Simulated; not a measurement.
Results of a calculation; reference values are marked as such.
Fl, 114 electrons, occupied as [Rn] 5f14 6d8 7s0.5 7p5.5 (fractional occupations, a model configuration). Code: a radial shooting solver on a logarithmic mesh with Libxc functionals. Model: scalar-relativistic Kohn-Sham, r2SCAN, spin-unpolarised, spherical densities, finite nucleus; meta-GGA in the generalised Kohn-Sham scheme; Fermi nuclear charge, rms radius 6.1 fm (estimated from 0.836 A^(1/3) + 0.57 fm).

Local quantities along the radius. ELF = 1/(1 + alpha^2) is the electron localisation function; alpha = (tau - tau_W)/tau_unif compares the Pauli kinetic energy density with that of the uniform gas. tau is taken from the large components.

```
   r/bohr * ELF (the largest magnitude, 1, reaches the edge; | marks zero)
 0.001141 |                                                      *
 0.001571 |                                                      *
 0.002146 |                                                      *
 0.002955 |                                                      *
  0.00407 |                                                     *
  0.00556 |                                                   *
 0.007656 |                                        *
  0.01054 |                      *
  0.01452 |                  *
  0.01984 |                               *
  0.02732 |                                        *
  0.03762 |                                  *
  0.05139 |                   *
  0.07078 |                            *
  0.09747 |                                     *
   0.1332 |                    *
   0.1834 |                             *
   0.2525 |                                    *
    0.345 |               *
   0.4751 |                                 *
   0.6543 |                             *
   0.8939 |                        *
    1.231 |                             *
    1.695 |                 *
    2.316 |                    *
    3.189 |                                 *
    4.392 |                           *
        6 |     *
    8.263 *
```

On this mesh the ELF has minima near r = 0.012, 0.051, 0.16, 0.34, 0.77, 2.0 bohr, which separate the shells, and maxima near 0.027 (0.75), 0.097 (0.69), 0.22 (0.69), 0.56 (0.64), 1.2 (0.55), 3.2 (0.63).

Cost: the calculation behind this took 0.18 s of wall time on one thread (processor not recorded).
